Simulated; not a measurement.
Consider the isomerisation: `C=C[SiH]([SiH3])Cl` → `C=C(Cl)[SiH2][SiH3]`.

Computed with an electronic-structure code on PBE0-D4/def2-TZVP structures; ΔE is electronic, products minus reactants. CCSD(T)/CBS is the MP2 limit (def2-TZVPP, def2-QZVPP) plus CCSD(T) − MP2 in def2-TZVPP, frozen cores. Functionals use def2-TZVPP. B3LYP here is the variant with VWN-RPA as its local correlation; programs differ in this. One conformer a species, not always the lowest.

| level | ΔE (kJ/mol) | difference from CCSD(T)/CBS |
| --- | --- | --- |
| PBE0-D4 | 145.2 | -4.4 |
| B3LYP-D4 | 145.4 | -4.2 |
| ωB97M-V | 149.5 | -0.1 |
| B2PLYP | 148.7 | -0.9 |
| PBE | 138.6 | -11.0 |
| r2SCAN | 146.2 | -3.4 |
| PBE0 | 146.0 | -3.6 |
| B3LYP | 147.2 | -2.4 |
| HF/def2-TZVPP | 162.9 | 13.3 |
| SCS-MP2/def2-TZVPP | 148.6 | -1.0 |
| CCSD/def2-TZVPP | 150.0 | 0.4 |
| CCSD(T)/def2-TZVPP | 146.6 | -3.0 |
| SCS-MP2/def2-QZVPP | 150.8 | 1.2 |
| HF/CBS(def2) | 163.3 | 13.7 |
| MP2/CBS(def2) | 152.9 | 3.3 |
| CCSD/CBS(def2) | 153.0 | 3.4 |
| CCSD(T)/CBS | 149.6 | 0 |

Largest T1 diagnostic among the species: 0.012.

From PBE to PBE0 (25 % exact exchange), in def2-TZVPP and without D4, ΔE moves by +7.4 kJ/mol. In def2-TZVPP, CCSD(T) changes the Hartree–Fock value by −16.3 kJ/mol (the triples alone add −3.4 kJ/mol) and MP2 changes it by −13.0 kJ/mol.

CCSD(T)/CBS has its own doubt, a few kJ/mol and more with outer-core shells, so smaller differences from it don't rank the levels.

Wall times of runs on species here (12 atoms): PBE0-D4/def2-TZVPP single point (2 runs), 1.7 to 2.8 s each; B97M-V/def2-TZVPP single point, 6.5 s; PBE0-D4/def2-TZVP relaxation (2 runs), 22 to 27 s each; PBE0-D4/def2-TZVP vibrational analysis, 2.4 min. They ran on 4 threads of AMD EPYC 9R45 or Intel Xeon Platinum 8581C. The hosts were shared, so the times are rough. The program was a development build.
